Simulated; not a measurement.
Reactions of `[CH3][AlH][SiH2][SbH2]`.

Gas-phase electronic energies from the program, PBE0-D4/def2-TZVP geometries. CCSD(T)/CBS adds triple-zeta CCSD(T) − MP2 to the extrapolated MP2 energy (def2 sets, frozen cores). This one scheme is used for every species. Elements past krypton have def2 core potentials. For Br, Ge, Sb outer-core shells are correlated without core-valence functions, which leaves a few kJ/mol of doubt a bond. Scalar relativity is left out up to krypton. One conformer a species, not always the lowest. Close contacts that the SMILES don't draw, and that count in the energies: H···Al 1.98 Å in `[CH3][AlH][SiH2]S[SiH3]`; Br···Al 2.67 Å in `[CH3][AlH][SiH2]Br`.

(1) Order these by ΔE at CCSD(T)/CBS, lowest first. (An estimate is asked.)
A. `[CH3][AlH][SiH2][SbH2]` + HCl → `[CH3][AlH][SiH2]Cl` + stibine
B. `[CH3][AlH][SiH2][SbH2]` + HBr → `[CH3][AlH][SiH2]Br` + stibine
C. `[CH3][AlH][SiH2][SbH2]` + `Cl[CH2][GeH3]` → `Cl[SiH2][SbH2]` + `[CH3][AlH][CH2][GeH3]`
D. `[CH3][AlH][SiH2][SbH2]` + `C=N` → `C=[N][SbH2]` + `[CH3][AlH][SiH3]`
E. `[CH3][AlH][SiH2][SbH2]` + `CCCF` → `CC[SiH2][SbH2]` + `[CH3][AlH][CH2]F`
F. `[CH3][AlH][SiH2][SbH2]` + H₂S → `[CH3][AlH][SiH2]S` + stibine
G. `[CH3][AlH][SiH2][SbH2]` + `[SiH3]S` → `[CH3][AlH][SiH2]S[SiH3]` + stibine

Largest T1 diagnostic: 0.015, for `C=[N][SbH2]`.

Answers

(1) C (-146.9 kJ/mol), B (-35.6 kJ/mol), A (-27.0 kJ/mol), G (-18.3 kJ/mol), F (+8.8 kJ/mol), E (+39.0 kJ/mol), D (+83.0 kJ/mol).

Wall times of runs on species here (2 to 14 atoms): PBE0-D4/def2-TZVP relaxation (19 runs), 0.6 s to 7.7 min each; PBE0-D4/def2-TZVP vibrational analysis (15 runs), 1.5 s to 5.8 min each. They ran on 2 to 4 threads of various AMD EPYC, Arm Neoverse and Intel Xeon processors (where recorded). Some hosts were shared, so the times are rough. The program was a development build.
